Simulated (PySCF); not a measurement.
- GIAO PBE0/pcSseg-1 shieldings
- geometry: GFN2-xTB
- run in PySCF 2.14.0 with density-fitted response routines
- gas phase, non-relativistic Hamiltonian, one conformer, fast rotation and ring inversion assumed for equivalent nuclei

Scale: $^{1}$H (σref 31.72) and $^{13}$C (σref 186.93) against TMS (reference shieldings calculated alike). Shifts are as computed. Against solution values, carbons near 30 ppm lie about +3 ppm off and those near 130 ppm about +5 ppm. Of 1309 compounds with measured shifts, 239 miss one by over three times the rms of a fit or turn the order of signals round; such compounds aren't used in these exercises. OH and NH positions are gas-phase values without hydrogen bonding to other molecules.

Q: Order these molecules by the shift of their most deshielded carbon-bound hydrogen, lowest δ first.
A. C[Si@H]1[SiH2][Si@@H](C=O)[SiH2]1
B. C=C[Si@@](C)(N)[SiH3]
C. COCc1cccc(=O)o1
D. C#C[Si@@H]([SiH3])O[SiH2][SiH3]

A: D (2.26 ppm, hydrogen on a terminal alkyne carbon), B (6.47 ppm, hydrogen on a terminal =CH2 carbon), C (7.44 ppm, hydrogen on a unsaturated ring CH), A (13.14 ppm, hydrogen on a carbonyl carbon).

Q: Order these molecules by the shift of their most shielded carbon-bound hydrogen, lowest δ first.
A. COCc1cccc(=O)o1
B. C[Si@H]1[SiH2][Si@@H](C=O)[SiH2]1
C. C=C[Si@@](C)(N)[SiH3]
D. C#C[Si@@H]([SiH3])O[SiH2][SiH3]

A: C (0.23 ppm, hydrogen on a methyl carbon bonded to Si), B (0.88 ppm, hydrogen on a methyl carbon bonded to Si), D (2.26 ppm, hydrogen on a terminal alkyne carbon), A (3.71 ppm, hydrogen on a methyl carbon bonded to O).

Q: How many $^{13}$C and $^{1}$H signals does each give (equivalence by symmetry and fast rotation, but not about amide C–N or C=N bonds)? `C[Si@H]1[SiH2][Si@@H](C=O)[SiH2]1`, `COCc1cccc(=O)o1`, `C#C[Si@@H]([SiH3])O[SiH2][SiH3]`, `C=C[Si@@](C)(N)[SiH3]`

A: C[Si@H]1[SiH2][Si@@H](C=O)[SiH2]1: 2 C, 6 H; COCc1cccc(=O)o1: 7 C, 5 H; C#C[Si@@H]([SiH3])O[SiH2][SiH3]: 2 C, 6 H; C=C[Si@@](C)(N)[SiH3]: 3 C, 6 H.

Time and hardware: 4 timed runs behind this (PBE0/pcSseg-1 NMR shielding; inputs of 17 to 18 atoms) took 36 to 64 s of wall time each, on one thread of Arm Neoverse N1 or Arm Neoverse V1. The hosts were shared with other jobs.
